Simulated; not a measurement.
Molecule: TiO (charge 0, triplet). SMILES: [O]=[Ti]
Structure (B3LYP-D3(BJ)/def2-TZVP minimum search):
```
Ti
O 1 1.6124
```
Charge 0, spin multiplicity 3.

Unscaled harmonic wavenumbers (cm⁻¹) in rising order, each level at its own minimum reached from this structure; the order of modes can differ between levels, and a negative number is imaginary. B3LYP-D3(BJ)/def2-TZVP: 1050.

HF/6-31G* with LANL2DZ past Ar: 1038. Zero-point energy 1.5 against 1.5 kcal/mol; where all levels lie over 400 cm⁻¹, the wavenumbers are on average 0.989 times those of B3LYP-D3(BJ)/def2-TZVP.

B3LYP/6-31G* with LANL2DZ past Ar: 1060. Zero-point energy 1.5 against 1.5 kcal/mol; where all levels lie over 400 cm⁻¹, the wavenumbers are on average 1.009 times those of B3LYP-D3(BJ)/def2-TZVP.
